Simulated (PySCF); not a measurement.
A series of related compounds: `[Cl][Ti]([Cl])([Cl])[Cl]`, Cl4Ti; `C[S][Ti]([S]C)([S]C)[S]C`, C4H12S4Ti; Ti(vinyl)4, C8H12Ti.

PySCF 2.14.0 with density-fitted response routines calculation with shielding tensors at B3LYP/pcSseg-1 (pcSseg-2 on Ti) (GIAO) and geometry from PBE0-D3(BJ)/def2-SVP; non-relativistic Hamiltonian, rapidly exchanging positions averaged, no solvent model, a single conformation.

Scale: TiCl4 for ⁴⁹Ti (reference shieldings calculated alike).

Problem. How does the ⁴⁹Ti shift change along the series?

Solution. 
```json
{"compound": "TiCl4", "change": "base", "δ (ppm)": "0", "HOMO–LUMO gap (eV)": "5.43"}
{"compound": "Ti(SMe)4", "change": "ligand (all four): Cl to SMe", "δ (ppm)": "752", "HOMO–LUMO gap (eV)": "4.15"}
{"compound": "Ti(vinyl)4", "change": "ligand (all four): Cl to vinyl", "δ (ppm)": "431", "HOMO–LUMO gap (eV)": "5.28"}
```

Timing: 3 timed runs behind this (B3LYP/pcSseg-1 Ti:pcSseg-2 NMR shielding; inputs of 5 to 21 atoms) needed 14 to 42 s of wall time each, on 1 to 2 threads of AMD EPYC 9R45 or Intel Xeon 6975P-C (where recorded). Some hosts were shared with other jobs, which can slow a run.
